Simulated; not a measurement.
The numbers below are computed, except where a source is named.
The nobelium ion No3+, 99 electrons, occupied as [Rn] 5f13.

Level of theory: scalar-relativistic Kohn-Sham, PBE, spin-polarised, spherical densities, finite nucleus; open shells are filled with parallel spins first (spin-orbit coupling, left out, can overturn this in heavy ions); Fermi nuclear charge, rms radius 5.9 fm (estimated from 0.836 A^(1/3) + 0.57 fm) (a radial shooting solver on a logarithmic mesh with Libxc functionals).

Energy parts (eV):
total: -994300.71
kinetic: 1228720.29
electron-nucleus: -2569224.52
Hartree: 361729.26
exchange-correlation: -15525.74

Orbitals (lengths in bohr, moments of r in powers of bohr):
orbital  occ.  eigenvalue (eV)   <1/r>
1s down     1        -149969.8   149.8
1s up       1        -149969.8   149.8
2s up       1        -29244.55   35.39
2s down     1        -29244.54   35.39
2p up       3        -23288.10   27.63
2p down     3        -23288.10   27.63
3s up       1        -7639.391   12.89
3s down     1        -7639.231   12.89
3p up       3        -6023.465   10.75
3p down     3        -6023.293   10.75
3d up       5        -4839.804   9.832
3d down     5        -4839.667   9.832
4s up       1        -2078.329   5.651
4s down     1        -2078.228   5.651
4p up       3        -1552.845   4.814
4p down     3        -1552.763   4.814
4d up       5        -1101.690   4.337
4d down     5        -1101.596   4.337
4f up       7        -651.3889   3.997
4f down     7        -651.2376   3.997
5s up       1        -504.2591   2.627
5s down     1        -503.7999   2.628
5p up       3        -334.7516   2.218
5p down     3        -334.1735   2.219
5d up       5        -178.7500   1.867
5d down     5        -178.0982   1.868
6s up       1         -94.3093   1.117
6s down     1         -93.7829   1.115
6p up       3         -54.8087  0.8586
6p down     3         -54.4513  0.8561
5f up       7         -37.0049   1.320
5f down     6         -36.3912   1.317
7s up       0         -25.2154  0.4421
7s down     0         -25.1307  0.4411
6d up       0         -23.7094  0.5533
6d down     0         -23.5613  0.5504

The highest occupied level is 5f down at -36.391 eV. The electron density at the nucleus is 1.637e+07 e/bohr^3 (large components only). Summed over all electrons, <r^2> = 47.02 bohr^2, which gives a Langevin (diamagnetic) susceptibility term of -37.2 x 10^-6 cm^3/mol. The spin density at the nucleus is -3.84 e/bohr^3 (1s 0.01, 2s -0.96, 3s -6.78, 4s 6.35, 5s -20.00, 6s 17.53). For comparison, the ionisation energy in NIST's Atomic Spectra Database is 41.5 eV (semi-empirical). In exact Kohn-Sham theory the highest level is minus the ionisation energy, but local and semilocal functionals leave it too shallow, through self-interaction and a potential that decays too fast; potentials with the right tail come closer. The density falls to 0.001 e/bohr^3 at r = 3.24 bohr. Spin moment in Bohr magnetons: 1.

Run time: the run behind this took 0.39 s of wall time on one thread (processor not recorded).
